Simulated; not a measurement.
Here is a job for the program.
Input:
```yaml
crystal:
  periodic: [false, false, false]
  atoms:
    - {symbol: As, position_ang: [-0.00000000, -0.00000000, -1.07788890]}
    - {symbol: As, position_ang: [0.00000000, 0.00000000, 1.07788890]}
basis:
  gaussian:
    orbitals: 6-31G*
hamiltonian:
  xc: hf
total_charge: -1
magnetization: {spin_polarized: true, initial_magnetization: 1}
```

What does this run give for the <S^2>, total energy?


```
Quantity              Value
------------  -------------
<S^2>                 1.246
total energy  -4467.8424 Eh
```

The <S^2> is far above that of a pure doublet: this lowest unrestricted Hartree-Fock solution found is strongly spin-contaminated. A nearly pure doublet solution, with an <S^2> of 0.764, lies higher in energy and is a saddle point.

A gas-phase anion may not be bound at this level; its values then depend on the basis.
